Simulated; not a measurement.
Species: Mc. Configuration: [Rn] 5f14 6d10 7s2 7p3 (a chosen configuration; the ground configuration is not known).

Method: scalar-relativistic Kohn-Sham, exchange-only LDA, spin-polarised, spherical densities, point nucleus; open shells are filled with parallel spins first (spin-orbit coupling, left out, can overturn this in heavy ions); computed with a radial shooting solver on a logarithmic mesh with Libxc functionals.

Energy parts (eV):
total: -1377437.77
kinetic: 1922586.51
electron-nucleus: -3764674.65
Hartree: 483285.55
exchange: -18635.18

Orbitals (lengths in bohr, moments of r in powers of bohr):
orbital  occ.  eigenvalue (eV)      <r^2>      <r^4>
1s up       1        -209034.5  0.0001248  5.039e-08
1s down     1        -209034.4  0.0001248  5.039e-08
2s up       1        -43186.56   0.001813  6.013e-06
2s down     1        -43186.55   0.001813  6.013e-06
2p up       3        -31398.24   0.001990  8.061e-06
2p down     3        -31398.23   0.001990  8.061e-06
3s up       1        -11642.73    0.01193  0.0002175
3s down     1        -11642.72    0.01193  0.0002175
3p up       3        -8519.867    0.01492  0.0003491
3p down     3        -8519.857    0.01492  0.0003491
3d up       5        -6806.250    0.01283  0.0002849
3d down     5        -6806.241    0.01283  0.0002849
4s up       1        -3374.112    0.05335   0.004058
4s down     1        -3374.099    0.05335   0.004058
4p up       3        -2368.838    0.06988   0.007041
4p down     3        -2368.824    0.06988   0.007040
4d up       5        -1718.217    0.07550   0.008587
4d down     5        -1718.203    0.07550   0.008587
4f up       7        -1127.545    0.06773   0.007661
4f down     7        -1127.531    0.06773   0.007661
5s up       1        -903.8765     0.2034    0.05726
5s down     1        -903.8534     0.2034    0.05726
5p up       3        -567.0163     0.2811     0.1107
5p down     3        -566.9914     0.2811     0.1107
5d up       5        -327.3509     0.3583     0.1866
5d down     5        -327.3188     0.3582     0.1866
5f up       7        -110.0123     0.4986     0.4039
5f down     7        -109.9706     0.4985     0.4036
6s up       1        -178.1761     0.8146     0.9218
6s down     1        -178.1156     0.8146     0.9215
6p up       3         -84.4150      1.299      2.418
6p down     3         -84.3408      1.295      2.400
6d up       5         -20.5091      2.528      10.51
6d down     5         -20.0831      2.442      9.566
7s up       1         -18.3429      4.782      34.52
7s down     1         -17.0469      4.536      30.69
7p up       3          -4.2484      12.66      269.4
7p down     0          -1.7911      13.32      351.3

The highest occupied level is 7p up at -4.248 eV. Summed over all electrons, <r^2> = 96.70 bohr^2, which gives a Langevin (diamagnetic) susceptibility term of -76.6 x 10^-6 cm^3/mol.

Timing: the calculation behind this needed 0.55 s (wall time) on one thread (processor not recorded).
